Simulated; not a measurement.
Pr4+, configuration [Kr] 4d10 4f1 5s1 5p6 5d1 (not the ground configuration). All-electron calculation, scalar-relativistic Kohn-Sham, PBE, spin-polarised, spherical densities, finite nucleus; open shells are filled with parallel spins first (spin-orbit coupling, left out, can overturn this in heavy ions); Fermi nuclear charge, rms radius 4.8919 fm. Program: a radial shooting solver on a logarithmic mesh with Libxc functionals.

Normalised radial functions P(r) = r R(r), r in bohr:

r,5s down,5p down,5d up
0.00229,0.0741,0.0034,0.0000
0.003055,0.0914,0.0055,0.0000
0.004042,0.1100,0.0090,0.0001
0.00539,0.1298,0.0146,0.0002
0.007132,0.1473,0.0233,0.0005
0.009513,0.1591,0.0372,0.0011
0.01259,0.1582,0.0574,0.0023
0.01679,0.1361,0.0870,0.0048
0.02239,0.0837,0.1262,0.0101
0.02963,-0.0004,0.1709,0.0200
0.03951,-0.1122,0.2131,0.0388
0.05228,-0.2151,0.2303,0.0701
0.06973,-0.2574,0.1925,0.1194
0.09226,-0.1762,0.0766,0.1815
0.1231,0.0454,-0.1142,0.2426
0.1628,0.2934,-0.2901,0.2618
0.2172,0.3656,-0.3166,0.1891
0.2873,0.1056,-0.0940,0.0046
0.3832,-0.3546,0.2901,-0.2447
0.5071,-0.5537,0.5018,-0.3990
0.6763,-0.1782,0.2679,-0.3083
0.8948,0.5171,-0.3074,0.0374
1.193,0.9794,-0.8239,0.4856
1.579,0.8967,-0.9168,0.7725
2.106,0.4900,-0.6234,0.7555
2.787,0.1641,-0.2720,0.5023
3.717,0.0288,-0.0675,0.2173
4.918,0.0025,-0.0089,0.0570
6.559,0.0001,-0.0005,0.0071

5s down (empty): eigenvalue -82.211 eV, 4 radial nodes at r = 0.0296, 0.117, 0.308, 0.729 bohr, <r> = 1.42 bohr, 90 % of the charge inside 2.02 bohr. 5p down: eigenvalue -62.318 eV, 3 radial nodes at r = 0.105, 0.309, 0.778 bohr, <r> = 1.60 bohr, 90 % of the charge inside 2.29 bohr. 5d up: eigenvalue -38.055 eV, 2 radial nodes at r = 0.289, 0.873 bohr, <r> = 2.03 bohr, 90 % of the charge inside 2.97 bohr.

The run behind this needed 0.21 s of wall time on one thread of Arm Neoverse V2. The host was shared with other jobs.
